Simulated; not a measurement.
All-electron atom: Rf in [Rn] 5f14 6d2 7s2 (the NIST ground configuration).

Calculated with a radial shooting solver on a logarithmic mesh with Libxc functionals: scalar-relativistic Kohn-Sham, LDA (Slater exchange, Perdew-Zunger correlation), spin-polarised, spherical densities, finite nucleus; open shells are filled with parallel spins first (spin-orbit coupling, left out, can overturn this in heavy ions); Fermi nuclear charge, rms radius 5.95 fm (estimated from 0.836 A^(1/3) + 0.57 fm).

Energy parts (eV):
total: -1046079.16
kinetic: 1307788.58
electron-nucleus: -2720056.21
Hartree: 381825.03
exchange-correlation: -15636.55

Orbitals (lengths in bohr, moments of r in powers of bohr):
orbital	occ.	eigenvalue (eV)	<1/r>	<r>
1s up	1	-157532.4	156.1	0.01125
1s down	1	-157532.4	156.1	0.01125
2s up	1	-30957.76	36.89	0.04715
2s down	1	-30957.73	36.89	0.04715
2p up	3	-24407.06	28.35	0.04577
2p down	3	-24407.04	28.35	0.04577
3s up	1	-8112.115	13.39	0.1222
3s down	1	-8112.108	13.39	0.1222
3p up	3	-6341.954	11.04	0.1295
3p down	3	-6341.948	11.04	0.1295
3d up	5	-5089.435	10.07	0.1187
3d down	5	-5089.421	10.07	0.1187
4s up	1	-2209.578	5.873	0.2617
4s down	1	-2209.560	5.873	0.2617
4p up	3	-1634.506	4.961	0.2878
4p down	3	-1634.488	4.961	0.2878
4d up	5	-1157.464	4.465	0.2971
4d down	5	-1157.444	4.465	0.2971
4f up	7	-687.3184	4.123	0.2851
4f down	7	-687.3004	4.123	0.2851
5s up	1	-523.7182	2.749	0.5249
5s down	1	-523.6813	2.749	0.5249
5p up	3	-336.2086	2.306	0.5995
5p down	3	-336.1761	2.306	0.5995
5d up	5	-169.2803	1.945	0.6880
5d down	5	-169.2423	1.945	0.6879
5f up	7	-17.5255	1.404	0.9448
5f down	7	-17.3639	1.409	0.9405
6s up	1	-77.4012	1.171	1.142
6s down	1	-77.1289	1.174	1.140
6p up	3	-33.7699	0.8860	1.464
6p down	3	-33.2252	0.8904	1.457
6d up	2	-2.6289	0.4743	2.771
6d down	0	-1.8589	0.4627	2.892
7s up	1	-6.3040	0.3874	3.235
7s down	1	-5.5572	0.3790	3.311

The highest occupied level is 6d up at -2.629 eV. The density falls to 0.001 e/bohr^3 at r = 4.96 bohr.

The run behind this took 0.37 s of wall time on one thread (processor not recorded).
